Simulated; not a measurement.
All-electron atom: Sn in [Kr] 4d10 5s2 5p2.

Calculated with a radial shooting solver on a logarithmic mesh with Libxc functionals: non-relativistic Kohn-Sham, r2SCAN, spin-polarised, spherical densities, point nucleus; open shells are filled with parallel spins first (spin-orbit coupling, left out, can overturn this in heavy ions); meta-GGA in the generalised Kohn-Sham scheme; relativity is left out, which matters for an element this heavy.

Energy parts (eV):
| part | energy |
|---|---|
| total | -163959.801 |
| kinetic | 163896.120 |
| electron-nucleus | -389831.646 |
| Hartree | 66363.235 |
| exchange-correlation | -4387.509 |

Orbitals (lengths in bohr, moments of r in powers of bohr):
orbital  occ.  eigenvalue (eV)   <1/r>     <r^2>
1s up       1        -28021.77   49.47  0.001239
1s down     1        -28021.72   49.47  0.001239
2s down     1        -4149.418   11.32   0.02028
2s up       1        -4149.415   11.32   0.02028
2p up       3        -3878.207   11.31   0.01529
2p down     3        -3878.180   11.31   0.01529
3s up       1        -803.7667   4.091    0.1413
3s down     1        -803.7443   4.091    0.1413
3p up       3        -691.5028   4.005    0.1364
3p down     3        -691.4695   4.005    0.1364
3d up       5        -484.2464   3.856    0.1174
3d down     5        -484.2141   3.856    0.1173
4s up       1        -127.5672   1.613    0.8170
4s down     1        -127.4953   1.612    0.8175
4p up       3         -89.9742   1.503    0.9252
4p down     3         -89.9087   1.503    0.9249
4d up       5         -27.9625   1.223     1.416
4d down     5         -27.8194   1.228     1.393
5s up       1         -10.7586  0.5033     7.353
5s down     1          -9.0647  0.5165     7.067
5p up       2          -4.4659  0.3969     11.75
5p down     0          -2.4568  0.4145     10.74

The highest occupied level is 5p up at -4.466 eV. The density falls to 0.001 e/bohr^3 at r = 4.76 bohr. Spin moment in Bohr magnetons: 2. For comparison, the ionisation energy in NIST's Atomic Spectra Database is 7.344 eV (measured). In exact Kohn-Sham theory the highest level is minus the ionisation energy, but local and semilocal functionals leave it too shallow, through self-interaction and a potential that decays too fast; potentials with the right tail come closer. The electron density at the nucleus is 8.796e+04 e/bohr^3. Summed over all electrons, <r^2> = 61.56 bohr^2, which gives a Langevin (diamagnetic) susceptibility term of -48.8 x 10^-6 cm^3/mol.

Run time: the run behind this took 0.23 s (wall time) on one thread (processor not recorded).
